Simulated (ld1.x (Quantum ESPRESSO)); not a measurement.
## No (Z = 102): PAW pseudisation with PBE, scalar-relativistic reference atom.

* Element: No (Z = 102)
* Generator: ld1.x (Quantum ESPRESSO) 7.5
* Type: PAW
* Functional: PBE
* Relativity: scalar-relativistic
* Frozen core: [Xe] 4f14 5d10 6s2
* Valence charge: 22
* Reference configuration: 5f13.5 6p6 6d0.5 7s2 7p0
* Partial waves: 7s (bound): rcut 2.75, rcutus 2.95 bohr; 7s channel at 3.15 Ry: rcut 2.75, rcutus 2.95 bohr; 6p (bound): rcut 2.05, rcutus 2.35 bohr; 7p (bound, empty): rcut 2.05, rcutus 2.35 bohr; 6d (bound): rcut 2.60, rcutus 3.55 bohr; 6d channel at 1.6 Ry: rcut 2.60, rcutus 3.55 bohr; 5f (bound): rcut 0.90, rcutus 1.15 bohr; 5f channel at -0.2 Ry: rcut 0.90, rcutus 1.15 bohr
* Local potential: all-electron potential smoothed inside 3.45 bohr (lloc = -2)
* Core correction: Bessel-smoothed model core, default radius (core density twice the valence density)
* Augmentation charge: BESSEL, radius 0.90 bohr

All-electron outer shells of the reference configuration (PBE, scalar-relativistic, ld1.x):

| shell | level (eV) | outermost node (bohr) | outermost maximum (bohr) |
| --- | --- | --- | --- |
| 5d | -149.73 | 0.36 | 0.65 |
| 6s | -66.52 | 0.64 | 1.09 |
| 6p | -27.60 | 0.73 | 1.35 |
| 5f | -8.55 | 0.36 | 0.78 |
| 7s | -4.71 | 1.44 | 3.00 |
| 7p | -1.02 | 1.92 | 4.77 |
| 6d | -0.88 | 0.88 | 2.25 |

**Question.** Estimate the cutoffs (Ry, on a coarse ladder) from which the occupation-weighted sum of valence levels, in a spherical-Bessel basis at the reference potential, stays within 10 and 1 mRy of its value at 400 Ry.

**Answer.** 160 Ry and 260 Ry.

**Question.** Does the potential have ghost states?

**Answer.** No extra level below or beside the all-electron valence levels (s, p, d, f tested).

**Question.** Is the overlap operator S = 1 + Σ q|β⟩⟨β| positive definite (Bessel basis up to 400 Ry)?

**Answer.** Yes: its lowest eigenvalue is 0.13 (p channel).

**Question.** Which valence shell sets the plane-wave cutoff?

**Answer.** 5f: its level needs 160 Ry to come within 1 mRy, against 15 Ry for 6p.

Test run stopped at test 1 of 7 (negative rho).

Time and hardware: the run behind this took 2.2 s on one thread (processor not recorded).
